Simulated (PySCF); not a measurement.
A ladder of Hamiltonians for Ra⁷⁰⁺ (radium, charge +70)

Occupied: 1s1/2, 2s1/2, 2p1/2, 2p3/2, 3s1/2, 3p1/2, 3p3/2. Hartree-Fock calculated with PySCF 2.14 in an even-tempered Gaussian basis (19 s from 11 bohr⁻², ratio 2.3; 17 p from 13 bohr⁻², ratio 2.3), Gaussian nucleus throughout. NR is non-relativistic, sf-X2C the spin-free one-electron X2C Hamiltonian, X2C adds the bare one-electron spin-orbit term, X2C-SNSO screens it by Boettger's factors, DC is four-component Dirac-Coulomb, and the Gaunt and Breit terms are added at first order (total energies over the DC spinors, levels after relaxing the spinors in that mean field). QED terms are absent. Levels marked empty are virtual spinors of this ion; the basis has s and p functions only, so 3d, which can lie below the n = 4 levels, is absent.

| level (eV) | NR | sf-X2C | X2C | X2C-SNSO |
| --- | --- | --- | --- | --- |
| 1s1/2 | -97935.0 | -110426.7 | -110368.6 | -110371.6 |
| 2s1/2 | -21499.1 | -25082.3 | -25065.1 | -25065.9 |
| 2p1/2 | -20989.6 | -22083.0 | -24440.4 | -24371.6 |
| 2p3/2 | -20989.6 | -22083.0 | -21224.6 | -21242.8 |
| 3s1/2 | -8757.6 | -9853.4 | -9848.4 | -9848.6 |
| 3p1/2 | -8536.6 | -8966.2 | -9581.8 | -9564.2 |
| 3p3/2 | -8536.6 | -8966.2 | -8735.7 | -8740.6 |
| 4s1/2 (empty) | -4610.4 | -5052.4 | -5051.1 | -5051.2 |
| 4p1/2 (empty) | -4522.4 | -4715.1 | -4947.3 | -4940.7 |
| 4p3/2 (empty) | -4522.4 | -4715.1 | -4627.5 | -4629.4 |

Q: Where do the four-component calculations put these levels?

A: 1s1/2: DC -110536.4, DC+Gaunt -110084.2, DC+Breit -110117.5; 2s1/2: DC -25092.1, DC+Gaunt -25038.0, DC+Breit -25042.5; 2p1/2: DC -24392.0, DC+Gaunt -24304.8, DC+Breit -24312.5; 2p3/2: DC -21261.2, DC+Gaunt -21206.3, DC+Breit -21214.1; 3s1/2: DC -9855.1, DC+Gaunt -9841.8, DC+Breit -9843.3; 3p1/2: DC -9569.7, DC+Gaunt -9548.0, DC+Breit -9550.4; 3p3/2: DC -8744.9, DC+Gaunt -8730.8, DC+Breit -8733.4; 4s1/2 (empty): DC -5053.5, DC+Gaunt -5048.3, DC+Breit -5049.0; 4p1/2 (empty): DC -4942.8, DC+Gaunt -4934.5, DC+Breit -4935.6; 4p3/2 (empty): DC -4630.9, DC+Gaunt -4625.4, DC+Breit -4626.6 (eV).

```csv
Hamiltonian,E (hartree),E − E(DC) (hartree),CPU seconds
NR,-17402.1873,1852.1152,0.4
sf-X2C,-19182.9269,71.3756,0.32
X2C,-19245.3206,8.9819,0.29
X2C-SNSO,-19242.1747,12.1279,0.28
DC,-19254.3025,0.0000,15
DC+Gaunt,-19224.2051,30.0974,24
DC+Breit,-19227.0626,27.2399,80
```

Weight of the small component: 1s1/2 0.115, 2s1/2 0.0273, 2p1/2 0.0273, 2p3/2 0.0236, 3s1/2 0.0104, 3p1/2 0.0103, 3p3/2 0.00936, 4s1/2 0.00519, 4p1/2 0.00514, 4p3/2 0.00475.

Koopmans' value for the highest occupied level at DC+Breit: 8733.4 eV, against an ionisation energy of 8730 ± 60 eV (theoretical estimate listed by NIST; NIST Atomic Spectra Database, ionization energies); the former lacks relaxation, correlation, QED and recoil.

The whole ladder took 120 s of wall time on 1 thread of AMD EPYC 9R45 96-Core Processor (shared host), launched as `OMP_NUM_THREADS=1 python relrun2.py TASK.json OUT` (a driver that calls PySCF for each Hamiltonian).
